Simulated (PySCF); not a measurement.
C3H5, charge +1, singlet, geometry from GFN2-xTB (a state made from the parent by changing its charge); BLYP/6-31G** run with PySCF.

Here is a job for PySCF.
```python
from pyscf import gto, scf, dft

mol = gto.M(
    atom='''
C     1.336129   -0.092152    0.221863
C     0.099879   -0.009143    0.014878
C    -1.262775    0.073359   -0.214532
H     1.854680   -1.016558    0.466143
H     2.036229    0.737933    0.185093
H    -1.530361    1.143100   -0.232906
H    -1.560382   -0.358419   -1.174212
H    -1.839570   -0.338437    0.622630
''',
    basis='6-31g**',
    charge=1,
    spin=0,
    verbose=4,
)

mf = dft.RKS(mol)
mf.xc = 'blyp'
mf.level_shift = 1.0
mf.max_cycle = 100
mf.kernel()
```

The log (banner, timings and long lists left out):

```
PySCF version 2.14.0

[INPUT] verbose = 4
[INPUT] num. atoms = 8
[INPUT] num. electrons = 22
[INPUT] charge = 1
[INPUT] spin (= nelec alpha-beta = 2S) = 0
[INPUT] symmetry False subgroup None
[INPUT] Mole.unit = angstrom
[INPUT] Symbol           X                Y                Z      unit          X                Y                Z       unit  Magmom
[...]
nuclear repulsion = 65.2351545997981
number of shells = 33
number of NR pGTOs = 116
number of NR cGTOs = 67
basis = 6-31g**
ecp = {}

******** <class 'pyscf.dft.rks.RKS'> ********
method = RKS
initial guess = minao
damping factor = 0
level_shift factor = 1.0
DIIS = <class 'pyscf.scf.diis.CDIIS'>
diis_start_cycle = 1
diis_space = 8
diis_damp = 0
SCF conv_tol = 1e-09
SCF conv_tol_grad = None
SCF max_cycles = 100
direct_scf = True
direct_scf_tol = 1e-13
XC library pyscf.dft.libxc version 7.1.2
    S. Lehtola, C. Steigemann, M. J. T. Oliveira, and M. A. L. Marques,  SoftwareX 7, 1–5 (2018)
XC functionals = blyp
    A. D. Becke,  Phys. Rev. A 38, 3098 (1988)
    C. Lee, W. Yang, and R. G. Parr,  Phys. Rev. B 37, 785 (1988)
    B. Miehlich, A. Savin, H. Stoll, and H. Preuss,  Chem. Phys. Lett. 157, 200 (1989)
radial grids:
    Treutler-Ahlrichs [JCP 102, 346 (1995); DOI:10.1063/1.469408] (M4) radial grids

becke partition: Becke, JCP 88, 2547 (1988); DOI:10.1063/1.454033
pruning grids: <function nwchem_prune>
grids dens level: 3
symmetrized grids: False
atomic radii adjust function: <function treutler_atomic_radii_adjust>
small_rho_cutoff = 0
Set gradient conv threshold to 3.16228e-05
Initial guess from minao.
tot grids = 91400
init E= -117.353204349303
[...]
cycle= 1 E= -116.793797177212  delta_E= 0.559  |g|= 0.564  |ddm|=  2.7
[...]
cycle= 2 E= -116.887144736178  delta_E= -0.0933  |g|= 0.157  |ddm|= 0.476
[...]
cycle= 3 E= -116.894897431045  delta_E= -0.00775  |g|= 0.0695  |ddm|= 0.315
[...]
cycle= 4 E= -116.896729968069  delta_E= -0.00183  |g|= 0.0396  |ddm|= 0.146
[...]
cycle= 5 E= -116.897371667444  delta_E= -0.000642  |g|= 0.0225  |ddm|= 0.0654
[...]
cycle= 6 E= -116.897588985072  delta_E= -0.000217  |g|= 0.0143  |ddm|= 0.0347
[...]
cycle= 7 E= -116.897676172592  delta_E= -8.72e-05  |g|= 0.00978  |ddm|= 0.0194
[...]
cycle= 8 E= -116.897716579996  delta_E= -4.04e-05  |g|= 0.00681  |ddm|= 0.0114
[...]
cycle= 9 E= -116.897734802374  delta_E= -1.82e-05  |g|= 0.00524  |ddm|= 0.0069
[...]
cycle= 10 E= -116.897744151792  delta_E= -9.35e-06  |g|= 0.00427  |ddm|= 0.00443
[...]
cycle= 11 E= -116.897749627159  delta_E= -5.48e-06  |g|= 0.00348  |ddm|= 0.00294
[...]
cycle= 12 E= -116.897753068486  delta_E= -3.44e-06  |g|= 0.00273  |ddm|= 0.00202
[...]
cycle= 13 E= -116.897755088548  delta_E= -2.02e-06  |g|= 0.00221  |ddm|= 0.00144
[...]
cycle= 14 E= -116.897756293669  delta_E= -1.21e-06  |g|= 0.00184  |ddm|= 0.00104
[...]
cycle= 15 E= -116.897757085003  delta_E= -7.91e-07  |g|= 0.00151  |ddm|= 0.000785
[...]
cycle= 16 E= -116.897757589214  delta_E= -5.04e-07  |g|= 0.00124  |ddm|= 0.000596
[...]
cycle= 17 E= -116.89775792272  delta_E= -3.34e-07  |g|= 0.00101  |ddm|= 0.000465
[...]
cycle= 18 E= -116.897758142525  delta_E= -2.2e-07  |g|= 0.000823  |ddm|= 0.000367
[...]
cycle= 19 E= -116.897758285562  delta_E= -1.43e-07  |g|= 0.000666  |ddm|= 0.000291
[...]
cycle= 20 E= -116.897758379617  delta_E= -9.41e-08  |g|= 0.000535  |ddm|= 0.000233
[...]
cycle= 21 E= -116.897758440356  delta_E= -6.07e-08  |g|= 0.000431  |ddm|= 0.000186
[...]
cycle= 22 E= -116.897758479375  delta_E= -3.9e-08  |g|= 0.00035  |ddm|= 0.000149
[...]
cycle= 23 E= -116.897758504938  delta_E= -2.56e-08  |g|= 0.000283  |ddm|= 0.00012
[...]
cycle= 24 E= -116.897758521695  delta_E= -1.68e-08  |g|= 0.000229  |ddm|= 9.67e-05
[...]
cycle= 25 E= -116.897758532668  delta_E= -1.1e-08  |g|= 0.000184  |ddm|= 7.81e-05
[...]
cycle= 26 E= -116.897758539854  delta_E= -7.19e-09  |g|= 0.000148  |ddm|= 6.32e-05
[...]
cycle= 27 E= -116.897758544531  delta_E= -4.68e-09  |g|= 0.000119  |ddm|= 5.1e-05
[...]
cycle= 28 E= -116.897758547574  delta_E= -3.04e-09  |g|= 9.63e-05  |ddm|= 4.12e-05
[...]
cycle= 29 E= -116.897758549562  delta_E= -1.99e-09  |g|= 7.76e-05  |ddm|= 3.33e-05
[...]
cycle= 30 E= -116.897758550858  delta_E= -1.3e-09  |g|= 6.26e-05  |ddm|= 2.69e-05
[...]
cycle= 31 E= -116.897758551707  delta_E= -8.49e-10  |g|= 5.05e-05  |ddm|= 2.18e-05
[...]
cycle= 32 E= -116.897758552262  delta_E= -5.55e-10  |g|= 4.07e-05  |ddm|= 1.76e-05
[...]
cycle= 33 E= -116.897758552625  delta_E= -3.63e-10  |g|= 3.28e-05  |ddm|= 1.43e-05
[...]
cycle= 34 E= -116.897758552864  delta_E= -2.39e-10  |g|= 2.64e-05  |ddm|= 1.16e-05
[...]
Extra cycle  E= -116.897758552056  delta_E= 8.08e-10  |g|= 6.88e-05  |ddm|= 9.07e-05
converged SCF energy = -116.897758552056
```
